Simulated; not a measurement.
Neutral darmstadtium inside a hard spherical wall (all orbitals vanish at R), configuration held at [Rn] 5f14 6d9 7s1 and not refilled when levels cross. Method: scalar-relativistic Kohn-Sham, LDA (Slater exchange, VWN5 correlation), spin-polarised, spherical densities, point nucleus; open shells are filled with parallel spins first (spin-orbit coupling, left out, can overturn this in heavy ions); computed with a radial shooting solver on a logarithmic mesh with Libxc functionals. Eigenvalues in eV for spin up, with the zero of energy where the potential of the charges vanishes at infinity; a dash marks a level that is unbound or too diffuse for the functional's potential to be trusted. A positive occupied level is held by the wall or, in an anion where self-interaction has pushed it up, behind a barrier. The pressure on the wall is -dE/dV.

| R (bohr) | E (hartree) | kinetic (hartree) | e(5f) | e(6p) | e(7s) | e(6d) | e(7p, empty) | e(7d, empty) | pressure (GPa) |
|---|---|---|---|---|---|---|---|---|---|
| free | -44780.0499 | 59283.174 | -55.790 | -53.161 | -8.758 | -6.278 | -1.134 | - | 0 |
| 20 | -44780.0499 | 59283.175 | -55.790 | -53.161 | -8.758 | -6.278 | -1.134 | 0.964 | < 0.0001 |
| 15 | -44780.0499 | 59283.175 | -55.790 | -53.161 | -8.758 | -6.278 | -1.129 | 1.518 | < 0.0001 |
| 12 | -44780.0499 | 59283.175 | -55.789 | -53.161 | -8.757 | -6.277 | -1.104 | 2.194 | < 0.0001 |
| 10 | -44780.0498 | 59283.175 | -55.783 | -53.155 | -8.753 | -6.272 | -1.025 | 3.067 | 0.00212 |
| 8 | -44780.0488 | 59283.186 | -55.715 | -53.089 | -8.702 | -6.214 | -0.701 | 4.922 | 0.0578 |
| 5 | -44779.9607 | 59283.782 | -53.570 | -51.064 | -6.871 | -4.415 | 3.754 | 16.897 | 12.7 |
| 3.5 | -44779.0762 | 59288.158 | -44.483 | -42.953 | 3.261 | 3.621 | 21.758 | 49.041 | 317 |
| 2.5 | -44773.7060 | 59311.233 | -20.533 | -22.255 | 43.784 | 29.225 | 83.934 | 135.87 | 5010 |
| 1.5 | -44697.7511 | 59602.642 | 100.50 | 120.43 | 380.66 | 219.16 | 506.61 | 626.28 | 271000 |

Run times: 10 timed runs behind this needed 0.46 to 0.58 s of wall time each (median 0.54 s), on one thread (processor not recorded).
